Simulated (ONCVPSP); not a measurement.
## Pseudopotential generation for lanthanum (La): ONCV, revPBE, scalar-relativistic.

ONCVPSP 4.0.1 input, shortened (lines: element, Z, core and valence counts, functional; n l f; lmax; l rc ep ncon nbas qcut; lloc lpopt rc5 dvloc0; l nproj debl; icmod fcfact rcfact), revPBE, scalar-relativistic:

```
  La 57.00    9    3  -102130      upf
    1    0    2.00
    2    0    2.00
    2    1    6.00
    3    0    2.00
    3    1    6.00
    3    2   10.00
    4    0    2.00
    4    1    6.00
    4    2   10.00
    5    0    2.00
    5    1    6.00
    5    2    1.00
    3
    0    2.15    0.00    3    6    4.90
    1    2.25    0.00    5    9    7.30
    2    1.85    0.00    4    8    4.80
    3    1.85    0.42    3    7    6.00
    2    5    1.85    0.00
    0    2    3.00
    1    2    2.20
    2    0    1.00
    3    1    0.80
    3    2.25    1.25
```

In the f channel the program set the typed energies aside and used -0.621 Ha.

All-electron outer shells of the reference configuration (revPBE, scalar-relativistic, ld1.x):

```json
{"shell": "5p", "level (eV)": "-34.88", "outermost node (bohr)": "0.83", "outermost maximum (bohr)": "1.58"}
{"shell": "5d", "level (eV)": "-14.63", "outermost node (bohr)": "0.95", "outermost maximum (bohr)": "2.13"}
```

Q: Estimate the cutoffs (Ha) at which the residual kinetic energy of the hardest occupied pseudo-wave falls to 1 and 0.1 mHa per electron.

A: 16 Ha and 20 Ha. The cutoffs count occupied waves only; projector 1 of the f channel, the hardest unoccupied one, needs 88 Ha at the loose tolerance.

Q: What does a ghost test show?

A: No bound ghost flagged; no localised positive-energy state flagged.

Q: Which valence shell sets the plane-wave cutoff?

A: 5p: 16 Ha for 1 mHa per electron, against 9 Ha for 5s.

Q: Tests: 5s2 5p6 5d1 6s2; 5s2 5p6 5d1 6s1; 5s2 5p6 5d0; 5s1 5p6 5d1 6s2. Which has the largest error in its energy relative to the reference configuration, and how large is it?

A: 5s1 5p6 5d1 6s2, with -55 meV (all-electron minus pseudo) on +27.33 eV.

The ONCVPSP run behind this took 5.2 s (wall time) on one thread (processor not recorded).
